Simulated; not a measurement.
All-electron atom: Cs V in [Kr] 4d10 5s2 5p1 6p2 (not the ground configuration). All-electron calculation, scalar-relativistic Kohn-Sham, r2SCAN, spin-polarised, spherical densities, finite nucleus; open shells are filled with parallel spins first (spin-orbit coupling, left out, can overturn this in heavy ions); meta-GGA in the generalised Kohn-Sham scheme; Fermi nuclear charge, rms radius 4.8041 fm. Program: a radial shooting solver on a logarithmic mesh with Libxc functionals.

Unscreened Slater integrals over Kohn-Sham orbitals (eV). They are taken over the spin-up orbitals. Empty in this configuration: 5d.

F0(6p,6p): 6.7961
F2(6p,6p): 3.7841
F0(6p,5p): 8.2549
F2(6p,5p): 2.7066
G0(6p,5p): 0.53516
G2(6p,5p): 0.76088
F0(6p,5s): 8.3980
G1(6p,5s): 0.86333
F0(6p,4d): 8.9729
F2(6p,4d): 1.4046
G1(6p,4d): 0.33475
G3(6p,4d): 0.34859
F0(6p,5d): 7.8621
F2(6p,5d): 3.2659
G1(6p,5d): 1.4089
G3(6p,5d): 1.2676
F0(5p,5p): 13.775
F2(5p,5p): 7.5120
F0(5p,5s): 14.495
G1(5p,5s): 9.8457
F0(5p,4d): 16.951
F2(5p,4d): 5.2742
G1(5p,4d): 1.6293
G3(5p,4d): 1.5799
F0(5p,5d): 11.851
F2(5p,5d): 5.9770
G1(5p,5d): 7.0338
G3(5p,5d): 4.4239
F0(5s,5s): 15.387
F0(5s,4d): 18.565
G2(5s,4d): 2.3107
F0(5s,5d): 12.252
G2(5s,5d): 4.6739
F0(4d,4d): 29.581
F2(4d,4d): 15.080
F4(4d,4d): 10.064
F0(4d,5d): 13.659
F2(4d,5d): 3.3060
F4(4d,5d): 1.5167
G0(4d,5d): 0.82313
G2(4d,5d): 1.0054
G4(4d,5d): 0.83266
F0(5d,5d): 10.644
F2(5d,5d): 5.6455
F4(5d,5d): 3.8157

Derived for the open shells (J is the average intra-shell exchange parameter used in DFT+U). 5p: J = F2/5 = 1.502 eV. 6p: J = F2/5 = 0.7568 eV.

Cost: the calculation behind this needed 0.24 s on one thread (processor not recorded).
